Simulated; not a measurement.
Results of a calculation; reference values are marked as such.
Al V, configuration [He] 2s2 2p5. Code: a radial shooting solver on a logarithmic mesh with Libxc functionals. Model: scalar-relativistic Kohn-Sham, PBEsol, spin-polarised, spherical densities, finite nucleus; open shells are filled with parallel spins first; Fermi nuclear charge, rms radius 3.061 fm.

Unscreened Slater integrals over Kohn-Sham orbitals (hartree). They are taken over the spin-up orbitals.

integral     value
F0(2p,2p)   1.6278
F2(2p,2p)  0.75162
F0(2p,2s)   1.5528
G1(2p,2s)  0.92674
F0(2p,1s)   2.2831
G1(2p,1s)  0.31445
F0(2s,2s)   1.5036
F0(2s,1s)   2.1232
G0(2s,1s)  0.17346
F0(1s,1s)   7.8240

Derived for the open shells (J is the average intra-shell exchange parameter used in DFT+U). 2p: J = F2/5 = 0.1503 hartree.

Timing: the calculation behind this took 0.1 s (wall time) on one thread (processor not recorded).
